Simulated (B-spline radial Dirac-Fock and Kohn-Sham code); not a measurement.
**The L3 (2p3/2) hole of berkelium ions: width and yield against charge**

These are calculated numbers from a radial finite-basis atomic code; the model is one-electron (LDA, Dirac) transition rates at Dirac-Fock energies. Tabulated ground configurations, configuration averages; single configurations, so decays that open only by mixing (as 1s 2s² with 1s 2p² in Be-like ions) are missing and such tiny yields are far too low.

```
 ion  configuration  radiative (eV)  non-radiative (eV)  yield
  Bk   [Rn] 5f9 7s2            4.58                4.87  0.485
 Bk⁺   [Rn] 5f9 7s1            4.58                4.87  0.485
Bk²⁺       [Rn] 5f9            4.58                4.87  0.485
Bk³⁺       [Rn] 5f8            4.58                4.87  0.485
Bk⁴⁺       [Rn] 5f7            4.58                4.87  0.485
Bk⁵⁺       [Rn] 5f6            4.59                4.88  0.485
Bk⁶⁺       [Rn] 5f5            4.59                4.88  0.484
Bk⁷⁺       [Rn] 5f4            4.59                4.89  0.484
```
